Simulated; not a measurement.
Q: Species: the francium ion Fr35+. Configuration: [Kr] 4d10 4f6. All-electron calculation, Dirac Kohn-Sham, LDA (Slater exchange, Perdew-Wang correlation), spin-unpolarised, spherical densities, finite nucleus; open shells fill j = l - 1/2 first; Fermi nuclear charge, rms radius 5.6951 fm. Program: a radial shooting solver on a logarithmic mesh with Libxc functionals.

Spin-orbit splittings of the eigenvalues, e(l+1/2) - e(l-1/2), with zeta = 2 splitting/(2l+1) and mean radii in bohr:

shell  occ.  splitting (eV)  zeta (eV)  <r> j=l-1/2  <r> j=l+1/2
2p        6            2907       1938      0.05012      0.05967
3p        6           664.3      442.9       0.1502       0.1672
3d       10           138.7      55.49       0.1446       0.1497
4p        6               ?          ?       0.3348       0.3645
4d       10           37.20      14.88       0.3567       0.3652
4f        6           10.35      2.957       0.3415       0.3452
5p        0           68.85      45.90       0.6262       0.6666

Estimate the 4p splitting.

A: 187.8 eV (zeta = 125.2 eV).

Cost: the run behind this needed 0.12 s on one thread (processor not recorded).
